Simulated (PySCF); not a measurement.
This PySCF input asks for the NMR shieldings of `CC1=C[SiH2]C(Br)=C1`, C₅H₇BrSi; the geometry comes from GFN2-xTB.

```python
import basis_set_exchange as bse
import numpy as np
from pyscf import gto, dft
from pyscf.prop import nmr

atoms = """
C     2.162026    0.056546    0.036765
C     0.675348   -0.069657    0.002557
C    -0.011701   -1.221283   -0.098364
Si   -1.861300   -0.902918   -0.100612
C    -1.453636    0.949976    0.050028
Br   -2.701160    2.375246    0.142044
C    -0.132806    1.146535    0.084131
H     2.506832    0.677228   -0.790398
H     2.637263   -0.918546   -0.033815
H     2.477640    0.535529    0.963739
H     0.488979   -2.172754   -0.164693
H    -2.584223   -1.378791    1.076394
H    -2.551129   -1.188393   -1.356474
H     0.347189    2.110810    0.166532
"""
names = dict.fromkeys(["C", "Si", "Br", "H"], "pcSseg-1")
basis = {el: gto.basis.parse(bse.get_basis(n, elements=[el], fmt="nwchem")) for el, n in names.items()}
mol = gto.M(atom=atoms, basis=basis, charge=0, verbose=0)
mf = dft.RKS(mol, xc="PBE0")
mf.grids.level = 2
mf.grids.alignment = dft.numint.BLKSIZE   # the property module wants whole blocks of grid points
mf.conv_tol = 1e-9
mf.kernel()

calc = nmr.RKS(mf)   # GIAO
C = mf.mo_coeff
Co = C[:, mf.mo_occ > 0]
resp = mf.gen_response(singlet=True, hermi=2)
def vind(x):   # induced exchange potential for any number of trial vectors
    d = np.einsum("pi,xij,qj->xpq", C, 2 * x.reshape(-1, C.shape[1], Co.shape[1]), Co, optimize=True)
    return np.einsum("xpq,pi,qj->xij", resp(d - d.transpose(0, 2, 1)), C, Co, optimize=True).ravel()
mo1, _ = nmr.rhf.solve_mo1(calc, with_cphf=vind)
sigma = calc.kernel(mo1)
for i, s in enumerate(sigma):   # ppm
    print("%2d %-2s %9.2f" % (i, mol.atom_pure_symbol(i), np.trace(s) / 3))
```

Problem. What are the results?

Solution. 
```
 0 C     161.43
 1 C      19.44
 2 C      63.92
 3 Si    389.58
 4 C      33.68
 5 Br   2080.44
 6 C      29.72
 7 H      29.53
 8 H      29.55
 9 H      29.53
10 H      26.21
11 H      27.11
12 H      27.11
13 H      24.71
```

These numbers come from an equivalent density-fitted implementation of the same equations, which agrees with the script to about 0.01 ppm for H and up to a few tenths of a ppm for heavy atoms, so last digits may differ.

Relativistic effects, spin–orbit coupling among them, are left out; they matter for Br and for the light atoms bonded to it.

Size and cost of the density-fitted run: 185 basis functions, 73 s wall time on 1 thread of an Arm Neoverse N1, shared host; peak memory 0.82 GiB.
